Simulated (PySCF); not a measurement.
Bonds: Au1-C2 2.035 Å, Au1-Si4 2.388 Å, C2-O3 1.128 Å. Si4 carries H5, H6, H7.

- σ from GIAO-B3LYP/pcSseg-1 (def2-TZVP on Au)
- structure optimised with PBE0-D3(BJ)/def2-SVP
- run in PySCF
- equivalent nuclei averaged, no solvent model, a single conformation, scalar relativity only through the core potential

Chemical shifts δ = σref − σ; TMS for 13C (σ = 179.24 ppm), 1H (σ = 31.38 ppm), 29Si (σ = 337.86 ppm); 17O (σ = 334.04 ppm) vs H2O, all at this level.

```json
{"atoms": "Si4", "nucleus": "29Si", "count": "1", "δ (ppm)": "?"}
{"atoms": "O3", "nucleus": "17O", "count": "1", "δ (ppm)": "?"}
{"atoms": "C2", "nucleus": "13C", "count": "1", "δ (ppm)": "160.3"}
{"atoms": "H5/H6/H7", "nucleus": "1H", "count": "3", "δ (ppm)": "3.16"}
```

Estimate the values marked ?.

Answers


- O3: 355.4 ppm, oxygen bonded to C
- Si4: -111.6 ppm, silicon bonded to Au, 3 H

Au is described by an effective core potential, so it has no shielding of its own here; spin–orbit effects on the atoms bonded to it, which can be large, are absent, and the values of these neighbours are rough. Shifts are as computed, not scaled to solution data. Of 1211 compounds with measured shifts, 218 miss one by over three times the rms of a fit or turn the order of signals round; such compounds aren't used in these exercises. Unscaled 17O shifts of doubly bonded oxygen tend to come out too high, by tens of ppm or more. Experimental scales use liquid or dissolved standards, which lie at an offset from isolated H2O (liquid H2O: subtract about 36 ppm).

Time and hardware: the B3LYP/pcSseg-1 Au:def2-TZVP NMR shielding run behind this (7 atoms in its input) took 5.8 s (wall time) on one thread (processor not recorded).
